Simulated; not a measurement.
Results at the PBE0-D4/def2-TZVP geometry: LUMO energy (PBE0/def2-TZVPP) 0.78 eV; HOMO energy (B3LYP/def2-TZVPP) -6.27 eV; LUMO energy (ωB97M-V/def2-TZVPP) 2.17 eV.

Each molecule was computed in one conformer, which needn't be the lowest.

Which molecule gave them?
A. `FC1=CN1`
B. `N#C[Si](N)(N)Cl`
C. `N#CCF`
D. `NC#CF`

D. The others give `FC1=CN1`: 0.14, -6.25, 2.27; `N#CCF`: -0.55, -9.67, 1.61; `N#C[Si](N)(N)Cl`: -0.33, -8.16, 1.72.

B3LYP here is the variant with VWN-RPA as its local correlation; programs differ in this.

Wall-clock times of runs on species here: PBE0-D4/def2-TZVP vibrational analysis (4 runs), 23 s to 1.7 min each. They ran on 2 to 4 threads of Arm Neoverse V2 or Intel Xeon 6975P-C (where recorded). Some shared hosts; development build.
